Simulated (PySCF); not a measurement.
# Fm⁶⁹⁺: ionisation energy

Fm⁶⁹⁺ [Ar] 3d10 4s2 4p1 [4p1/2^1, M_J = 1/2] → Fm⁷⁰⁺ [Ar] 3d10 4s2, as a difference of total energies. Computed with PySCF 2.14 in an uncontracted even-tempered set (15 s from 14 bohr⁻², ratio 2.8; 14 p from 18 bohr⁻², ratio 2.8; 8 d from 32 bohr⁻², ratio 2.8; 4 f from 72 bohr⁻², ratio 3), with the two-component X2C-1e Hamiltonian. Correlated levels: [Ne] frozen; the 76 highest virtual spinors dropped. "Screened" scales the spin-orbit matrix elements by Boettger's factors to mimic the two-electron term; Breit and QED terms are absent.

| method | ionisation energy (eV) |
| --- | --- |
| GHF (spin-free) | 5133.5 |
| GMP2 (spin-free) | 5134.3 |
| GHF (screened spin-orbit) | 5500.4 |
| GMP2 (screened spin-orbit) | 5500.9 |

Breit and QED terms and the two-electron picture change are absent.

The spin-free rows lack the spin-orbit shift.

For comparison: 5510 ± 50 eV (theoretical estimate listed by NIST; NIST Atomic Spectra Database, ionization energies).
